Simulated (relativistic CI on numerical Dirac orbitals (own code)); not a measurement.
The 90-electron sequence from Th I to Lr XIV

Method of calculation: Dirac-Coulomb-Breit CI, separate exchange-only KLI orbitals for each configuration, model QED (radiative potential, 1s self-energy scaled to tabulated hydrogen-like ionisation energies), valence Slater integrals scaled by 0.9, P86 correlation energy added to each configuration (own radial code, finite nucleus).

Configuration list (outside the closed core [Xe] 4f14 5d10 6p6): 5f4 6s2, 6s2 6d2 7s2, 5f2 6s2 7s2, 5f6, 5f5 6s. The list is cut by size and lacks configurations that can hold low levels.

Energies above each ion's lowest level, in eV. Levels are followed by their leading LS label, which can pass from one level to another where the coupling changes. † marks energies above the tabulated ionisation limit.

```tsv
Ion	5f4 6s2 5I_4	5f4 6s2 5I_5	5f4 6s2 5I_6	5f4 6s2 5F_1	5f4 6s2 3G_4
Th I	16.881†	16.851†	16.865†	17.164†	
Pa II	6.8147	6.9988	7.1969	7.7013	
U III	0	0.30295	0.6011	1.2307	1.4106
Np IV	0	0.42307	0.82051	1.4866	1.6608
Pu V	0	0.55354	1.0516	1.7193	1.8749
Am VI	0	0.69756	1.2985	1.9466	2.0759
Cm VII	0	0.85706	1.5632	2.1772	2.2751
Bk VIII	0	1.0335	1.8464	2.4159	2.4793
Cf IX	0	1.2278	2.1485	2.6661	2.6933
Es X	0	1.4412	2.4696	2.9303	2.9205
Fm XI	0	1.6744	2.8096	3.2104	3.1634
Md XII	0	1.9282	3.1686	3.508	3.4242
No XIII	0	2.2032	3.5469	3.8244	3.7046
Lr XIV	0	2.5003	3.9447	4.1609	4.0058
```

In the calculation the lowest level changes from 6s2 6d2 7s2 3F_2 to 5f2 6s2 7s2 3H_4 at Pa II; from 5f2 6s2 7s2 3H_4 to 5f4 6s2 5I_4 at U III.

Between Z = 100 and 103 the energy of 5f4 6s2 5I_5 follows a local power law Z^13.6. For orientation: electrostatic splittings inside a shell grow about linearly with the screened charge, excitations that change n as its square, and fine structure as its fourth power; written in Z itself the exponents are larger, since the screened charge grows faster in proportion.

The members near neutrality are the least accurate: they can be off by several eV, miss lower levels of configurations outside the list, or start from a wrong lowest level.

Timing: 14 timed runs behind this needed 0.78 to 1.4 s of wall time each (median 0.81 s), on one thread (processor not recorded).
